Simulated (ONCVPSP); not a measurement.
# Pseudopotential generation for Pu (Z = 94): ONCV, LDA (Perdew-Wang 92), scalar-relativistic.

ONCVPSP 4.0.1 input, shortened (lines: element, Z, core and valence counts, functional; n l f; lmax; l rc ep ncon nbas qcut; lloc lpopt rc5 dvloc0; l nproj debl; icmod fcfact rcfact), LDA (Perdew-Wang 92), scalar-relativistic:

```
  Pu 94.00   13    4  -001012      upf
    1    0    2.00
    2    0    2.00
    2    1    6.00
    3    0    2.00
    3    1    6.00
    3    2   10.00
    4    0    2.00
    4    1    6.00
    4    2   10.00
    4    3   14.00
    5    0    2.00
    5    1    6.00
    5    2   10.00
    5    3    6.00
    6    0    2.00
    6    1    6.00
    7    0    1.00
    3
    0    2.45    0.00    4    7    4.90
    1    1.90    0.00    4    8    3.50
    2    2.65    0.08    3    8    3.50
    3    1.30    0.00    4    9    9.90
    4    5    1.25   -1.00
    0    2    2.80
    1    2    2.20
    2    2    3.10
    3    1    0.90
    3    5.50    1.15
```

In the d channel the program set the typed energies aside and used 0.050, 3.150 Ha.

Task: Does the generator finish with these settings?

Result: Yes, a potential is produced and its reference levels are reproduced.

Task: Estimate the cutoffs (Ha) at which the residual kinetic energy of the hardest occupied pseudo-wave falls to 1 and 0.1 mHa per electron.

Result: 49 Ha and 177 Ha.

Task: What does a ghost test show?

Result: Ghosts flagged at negative energy: s at -144.4 eV; GHOST(+) flagged for p at 27.8 eV, d at 114.1 eV. A true bound ghost makes a file unfit for plane-wave use.

Task: Tests: 5f6 6s2 6p6 7s2; 5f6 6s2 6p6 7s0; 5f5 6s2 6p6 7s0; 5f6 6s2 6p6 7s0 7p2. Which has the largest error in its energy relative to the reference configuration, and how large is it?

Result: 5f5 6s2 6p6 7s0, with +24 meV (all-electron minus pseudo) on +33.88 eV.

Timing: the ONCVPSP run behind this took 6.1 s (wall time) on one thread (processor not recorded).
